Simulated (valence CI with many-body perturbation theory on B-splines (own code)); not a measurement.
**Which ion has this spectrum?**

A relativistic CI+MBPT calculation for an atom or ion with 66 electrons gives these levels (cm⁻¹):

```csv
J,Parity,E,g
2,even,0,1.34
0,even,55315,
2,odd,1139922,1.05
0,odd,1156345,
1,odd,1162203,1.11
3,odd,1164634,1.09
1,even,1266272,1.50
2,even,1292293,1.16
4,odd,1371083,1.26
2,odd,1396509,1.24
3,odd,1459507,1.21
1,odd,1482121,1.06
2,odd,2042303,1.49
1,odd,2118365,1.18
```

The energies are calculated, and their last digits are not significant.

Which is it?
A. Lr37+
B. Bh41+
C. Db39+
D. Rf38+

D. Rf38+, ground level (5s^2 5p1/2^2 5p3/2^2) J=2.

The run behind this took 8.8 min of wall time on one thread of Intel Xeon at 2.3 GHz. The host was shared with other jobs.
